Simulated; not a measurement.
The numbers below are computed, except where a source is named.
Task: These are the eigenvalues of the occupied orbitals of an atom or ion with whole-number occupations (eV). Level of theory: Dirac Kohn-Sham, PBE, spin-unpolarised, spherical densities, finite nucleus; Fermi nuclear charge, rms radius of each element as measured or else 0.836 A^(1/3) + 0.57 fm (a radial shooting solver on a logarithmic mesh with Libxc functionals).

| orbital | eigenvalue |
|---|---|
| 1s1/2 | -99285.59 |
| 2s1/2 | -20855.94 |
| 2p1/2 | -20222.81 |
| 2p3/2 | -17605.24 |
| 3s1/2 | -7523.983 |
| 3p1/2 | -7247.800 |
| 3p3/2 | -6621.339 |
| 3d3/2 | -6189.891 |
| 3d5/2 | -6054.829 |

Which element is it, and in what charge state? The configuration may be excited. Open shells, if any, fill j = l - 1/2 first.

Result: Z = 85, astatine, charge +58: At58+ in [Ar] 3d9. The list shows which subshells hold electrons but not how many an open one holds; the 1s level, -3648.7 hartree, gives Z - s = 85.4 by -(Z - s)^2/2, which with screening and relativity narrows Z to a few neighbours, and the depths of the outer levels then fix element, charge and occupations together.

Cost: the run behind this took 0.07 s of wall time on one thread (processor not recorded).
